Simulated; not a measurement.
All-electron atom: Re II in [Xe] 4f14 5d5 6s1. Method: Dirac Kohn-Sham, PBE, spin-unpolarised, spherical densities, point nucleus; open shells are shared between the two j in proportion to 2j + 1; speed of light set to 205.554 atomic units (1.5 times the physical value, a model run); computed with a radial shooting solver on a logarithmic mesh with Libxc functionals.

Normalised radial functions P(r) = r R(r) (large component), r in bohr:

r,4f7/2,5d5/2
0.001667,0.0000,0.0000
0.002631,0.0000,0.0000
0.00415,0.0000,0.0002
0.006548,0.0000,0.0007
0.01041,0.0001,0.0024
0.01643,0.0005,0.0082
0.02592,0.0028,0.0253
0.0409,0.0132,0.0687
0.06453,0.0554,0.1514
0.1018,0.1940,0.2351
0.1606,0.5293,0.1668
0.2535,1.0360,-0.1553
0.3999,1.3465,-0.3600
0.6309,1.1070,0.0235
1.003,0.5616,0.6345
1.583,0.1684,0.7837
2.498,0.0253,0.4983
3.941,0.0014,0.1750
6.218,0.0000,0.0269
9.81,0.0000,0.0011

4f7/2: eigenvalue -54.694 eV, 0 radial nodes, <r> = 0.572 bohr, 90 % of the charge inside 0.938 bohr. 5d5/2: eigenvalue -13.365 eV, 2 radial nodes at r = 0.209, 0.620 bohr, <r> = 1.83 bohr, 90 % of the charge inside 2.88 bohr.

Time and hardware: the run behind this needed 0.18 s (wall time) on one thread of Arm Neoverse V2. The host was shared with other jobs, which can slow a run.
